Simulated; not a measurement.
Results of a calculation; reference values are marked as such.
Mt, configuration [Rn] 5f14 6d7 7s1.75 6f0.25 (fractional occupations, a model configuration).

Level of theory: scalar-relativistic Kohn-Sham, SCAN, spin-polarised, spherical densities, finite nucleus; open shells are filled with parallel spins first (spin-orbit coupling, left out, can overturn this in heavy ions); meta-GGA in the generalised Kohn-Sham scheme; Fermi nuclear charge, rms radius 6.02 fm (estimated from 0.836 A^(1/3) + 0.57 fm) (a radial shooting solver on a logarithmic mesh with Libxc functionals).

Energy parts (hartree):
total: -43595.8142
kinetic: 56392.5035
electron-nucleus: -115008.6432
Hartree: 15669.0797
exchange-correlation: -648.7542

Orbitals (lengths in bohr, moments of r in powers of bohr; <r^-3> diverges for s and p1/2; r(90%) holds 90 % of the orbital's charge):
orbital  occ.  eigenvalue (hartree)  r(90%)      <r^2>      <r^-3>      <r>
1s up       1             -6565.060  0.0196  0.0001548           -  0.01033
1s down     1             -6565.060  0.0196  0.0001548           -  0.01033
2s up       1             -1320.215  0.0685   0.002257           -  0.04333
2s down     1             -1320.213  0.0685   0.002257           -  0.04333
2p up       3             -1010.958  0.0708   0.002285      101900  0.04306
2p down     3             -1010.955  0.0708   0.002285      101900  0.04306
3s up       1             -351.6666   0.166    0.01462           -   0.1128
3s down     1             -351.6656   0.166    0.01462           -   0.1128
3p up       3             -268.6126   0.182    0.01720       26520   0.1216
3p down     3             -268.6114   0.182    0.01720       26520   0.1216
3d up       5             -215.0234   0.173    0.01465        2418   0.1120
3d down     5             -215.0211   0.173    0.01465        2418   0.1120
4s up       1             -99.08538   0.344    0.06550           -   0.2409
4s down     1             -99.08174   0.344    0.06550           -   0.2409
4p up       3             -72.13605   0.386    0.08154        7606   0.2680
4p down     3             -72.13343   0.386    0.08154        7606   0.2680
4d up       5             -51.63569   0.407    0.08808       652.3   0.2769
4d down     5             -51.63240   0.407    0.08807       652.3   0.2769
4f up       7             -32.21154   0.402    0.08047       152.4   0.2640
4f down     7             -32.20806   0.402    0.08046       152.4   0.2640
5s up       1             -24.88458   0.674     0.2569           -   0.4795
5s down     1             -24.87478   0.674     0.2569           -   0.4796
5p up       3             -16.04131   0.778     0.3396        2103   0.5503
5p down     3             -16.03470   0.778     0.3396        2102   0.5504
5d up       5              -8.66850   0.899     0.4407       158.5   0.6238
5d down     5              -8.66236   0.899     0.4402       158.5   0.6235
6s up       1              -4.16402    1.42      1.125           -    1.005
6s down     1              -4.12882    1.42      1.124           -    1.004
6p up       3              -1.94636    1.81      1.795       370.6    1.265
5f up       7              -1.91787    1.18     0.7062       25.32   0.7760
5f down     7              -1.90258    1.18     0.7002       25.47   0.7731
6p down     3              -1.90239    1.82      1.808       370.7    1.269
7s up       1              -0.38222    3.85      7.894           -    2.646
7s down  0.75              -0.35119    3.88      7.900           -    2.639
6d up       5              -0.31118    3.00      4.465       13.75    1.950
6d down     2              -0.26208    3.04      4.559       13.74    1.964
6f up    0.25              -0.00641    53.2       1757  0.00002249    40.78

The highest occupied level is 6f up at -0.174 eV. The electron density at the nucleus is 3.073e+07 e/bohr^3 (large components only). Summed over all electrons, <r^2> = 517.3 bohr^2, which gives a Langevin (diamagnetic) susceptibility term of -410 x 10^-6 cm^3/mol.

Cost: the run behind this took 1.6 s on one thread (processor not recorded).
